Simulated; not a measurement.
Start from `CCOCOC(=O)CC` and change one atom or group to get `CCOC(=O)CC`.

PBE0-D4/def2-TZVP geometries, multiplicity 1. Each molecule was computed in one conformer, which needn't be the lowest.

| property | `CCOCOC(=O)CC` |
| --- | --- |
| HOMO–LUMO gap (PBE/def2-TZVPP) / eV | 5.29 |
| LUMO energy (PBE/def2-TZVPP) / eV | -0.89 |
| size of the dipole moment (PBE/def2-TZVPP) / D | 2.86 |
| HOMO energy (B3LYP/def2-TZVPP) / eV | -7.56 |
| LUMO energy (B3LYP/def2-TZVPP) / eV | -0.05 |
| HOMO energy (PBE/def2-TZVPP) / eV | -6.18 |

Problem. What does the change do to each property? (Best estimate.)

Solution. The calculation gave: 
| property | `CCOC(=O)CC` | shift |
| --- | --- | --- |
| HOMO–LUMO gap (PBE/def2-TZVPP) / eV | 5.54 | 0.25 |
| LUMO energy (PBE/def2-TZVPP) / eV | -0.68 | 0.21 |
| size of the dipole moment (PBE/def2-TZVPP) / D | 1.69 | -1.17 |
| HOMO energy (B3LYP/def2-TZVPP) / eV | -7.64 | -0.08 |
| LUMO energy (B3LYP/def2-TZVPP) / eV | 0.16 | 0.21 |
| HOMO energy (PBE/def2-TZVPP) / eV | -6.23 | -0.05 |

With PBE0 the HOMO falls by 0.09 eV and the LUMO rises by 0.22 eV, so the gap widens by about 0.31 eV. PBE moves the HOMO by -0.05 eV and ωB97M-V by -0.13 eV. Dipoles are sizes alone; their direction can turn.

B3LYP here is the variant with VWN-RPA as its local correlation; programs differ in this.

Positive LUMOs are unbound, so they and the gaps depend on the basis.

Wall-clock times of runs on species here (17 to 21 atoms): PBE0-D4/def2-TZVPP single point (2 runs), 8.5 to 21 s each; PBE0-D4/def2-TZVP relaxation (2 runs), 52 to 67 s each. They ran on one NVIDIA H100 GPU, with 2 to 4 threads of AMD EPYC 7R13. The hosts and some GPUs were shared with other jobs. The program was a development build.
